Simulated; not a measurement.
Results of a calculation; reference values are marked as such.
The fermium ion Fm2+, configuration [Rn] 5f12.

Level of theory: scalar-relativistic Kohn-Sham, SCAN, spin-polarised, spherical densities, finite nucleus; open shells are filled with parallel spins first (spin-orbit coupling, left out, can overturn this in heavy ions); meta-GGA in the generalised Kohn-Sham scheme; Fermi nuclear charge, rms radius 5.89 fm (estimated from 0.836 A^(1/3) + 0.57 fm) (a radial shooting solver on a logarithmic mesh with Libxc functionals).

Energy parts (hartree):
part                       energy
total                 -34697.1759
kinetic                42396.5579
electron-nucleus      -89254.4493
Hartree                12712.2557
exchange-correlation    -551.5402

Orbitals (lengths in bohr, moments of r in powers of bohr; r(max) is where P^2 peaks):
orbital  occ.  eigenvalue (hartree)      <r^2>    r(max)       <r^4>      <r>
1s down     1             -5244.855  0.0002050  0.006917   1.240e-07  0.01200
1s up       1             -5244.855  0.0002050  0.006917   1.240e-07  0.01200
2s up       1             -1015.393   0.003024   0.04222  0.00001622  0.05030
2s down     1             -1015.392   0.003024   0.04222  0.00001622  0.05030
2p up       3             -816.1239   0.002844   0.03707  0.00001625  0.04810
2p down     3             -816.1232   0.002844   0.03707  0.00001625  0.04810
3s up       1             -264.0387    0.01940    0.1202   0.0005697   0.1300
3s down     1             -264.0298    0.01940    0.1202   0.0005697   0.1300
3p up       3             -209.5968    0.02160    0.1252   0.0007308   0.1363
3p down     3             -209.5864    0.02160    0.1251   0.0007308   0.1363
3d up       5             -168.1824    0.01816    0.1030   0.0005735   0.1247
3d down     5             -168.1727    0.01816    0.1030   0.0005735   0.1247
4s up       1             -71.11172    0.08797    0.2669     0.01103   0.2793
4s down     1             -71.10437    0.08798    0.2669     0.01103   0.2793
4p up       3             -53.34465     0.1051    0.2891     0.01603   0.3044
4p down     3             -53.33839     0.1051    0.2891     0.01603   0.3044
4d up       5             -37.48992     0.1139    0.2917     0.01976   0.3148
4d down     5             -37.48219     0.1138    0.2917     0.01975   0.3147
4f up       7             -21.50704     0.1079    0.2499     0.02014   0.3048
4f down     7             -21.49441     0.1078    0.2499     0.02011   0.3048
5s up       1             -16.75984     0.3602    0.5434      0.1806   0.5679
5s down     1             -16.71927     0.3597    0.5431      0.1801   0.5674
5p up       3             -11.09091     0.4634    0.6091      0.3042   0.6428
5p down     3             -11.03958     0.4631    0.6086      0.3042   0.6425
5d up       5              -5.65478     0.6243    0.6775      0.5850   0.7416
5d down     5              -5.60064     0.6253    0.6768      0.5880   0.7420
6s up       1              -2.74316      1.778     1.145       4.582    1.261
6s down     1              -2.72049      1.778     1.143       4.591    1.261
6p up       3              -1.47783      2.884     1.398       12.53    1.601
6p down     3              -1.45462      2.905     1.400       12.76    1.606
5f up       7              -0.74691      1.493    0.8255       4.944    1.101
5f down     5              -0.70290      1.536    0.8284       5.354    1.114

The highest occupied level is 5f down at -19.127 eV. For comparison, the ionisation energy in NIST's Atomic Spectra Database is 23.2 eV (semi-empirical). In exact Kohn-Sham theory the highest level is minus the ionisation energy, but local and semilocal functionals leave it too shallow, through self-interaction and a potential that decays too fast; potentials with the right tail come closer. The electron density at the nucleus is 1.367e+07 e/bohr^3 (large components only). Summed over all electrons, <r^2> = 52.63 bohr^2, which gives a Langevin (diamagnetic) susceptibility term of -41.7 x 10^-6 cm^3/mol. The density falls to 0.001 e/bohr^3 at r = 3.49 bohr.

Empty levels of this run are not shown, since the potential may be unsettled where no density lies.

Time and hardware: the calculation behind this took 0.37 s on one thread (processor not recorded).
